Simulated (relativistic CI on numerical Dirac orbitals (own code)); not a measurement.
# Pa XXXV: sensitivity of the levels to the model

Base calculation: Dirac-Coulomb-Breit CI, KLI orbitals optimised for each configuration, QED by a radiative potential, unscaled Slater integrals.

Configuration list (outside the closed core [Ar] 3d10): 4s2 4p6 4d10 4f11, 4s2 4p6 4d10 4f10 5s, 4s2 4p6 4d9 4f12, 4s2 4p6 4d10 4f9 5s2, 4s2 4p6 4d8 4f13, 4s2 4p6 4d10 4f10 5p, 4s2 4p6 4d10 4f9 5s 5p, 4s2 4p5 4d10 4f12, 4s2 4p6 4d10 4f10 5d, 4s2 4p6 4d10 4f9 5p2, 4s2 4p6 4d9 4f11 5s, 4s2 4p6 4d9 4f10 5s2, 4s 4p6 4d10 4f12, 4s2 4p4 4d10 4f13, 4s2 4p6 4d10 4f10 6s, 4s2 4p5 4d9 4f13, 4p6 4d10 4f13, 4s 4p6 4d9 4f13, 4s 4p6 4d10 4f11 5s, 4s 4p5 4d10 4f13. Levels of other configurations are missing.

The lowest level and the first level of each name with at least 55 % of one term (blank where a level has no safe partner in the second run):

```
                       Level  Base (cm⁻¹)  Shift (cm⁻¹)
  4s2 4p6 4d10 4f11 4I°_15/2            0             0
  4s2 4p6 4d10 4f11 4I°_13/2        79772           -72
   4s2 4p6 4d10 4f11 2D°_5/2        91854         +5408
  4s2 4p6 4d10 4f11 2K°_15/2       133262          +181
   4s2 4p6 4d10 4f11 4G°_9/2       142504         +2825
   4s2 4p6 4d10 4f11 2P°_1/2       157581         +6670
  4s2 4p6 4d10 4f11 2I°_13/2       164650         +1509
   4s2 4p6 4d10 4f11 4D°_7/2       177510         +4294
  4s2 4p6 4d10 4f11 2L°_17/2       180760          -759
  4s2 4p6 4d10 4f11 2L°_15/2       259583          -556
   4s2 4p6 4d10 4f11 4D°_1/2       266450         +5044
   4s2 4p6 4d10 4f11 2F°_5/2       312607         +7074
4s2 4p6 4d10 4f10 5s 6I_17/2      1561324          -804
4s2 4p6 4d10 4f10 5s 6I_15/2      1644677          -761
```

At this charge energies of transitions that change n are usually good to better than 1 %, and those within a shell (Δn = 0) to a few per cent. Terms inside the open d or f shell come out 10 to 20 % too wide with unscaled integrals.

(1) One thing was changed in a second run, which moved the levels as shown. Which?
A. Breit term removed
B. only the first 3 configurations
C. P86 correlation estimate
D. one mean potential for all configurations
E. QED terms removed

Answers

(1) B. Only the first 3 configurations. With fewer configurations the levels that remain lose their mixing partners.

LS names give the leading component of a level, which can be under half, so a name can repeat, a term be missing and a line seem to break the LS rules.

Time and hardware: of two timed runs behind this, the shorter took 0.44 s of wall time and the longer 15 s, on one thread (processor not recorded).
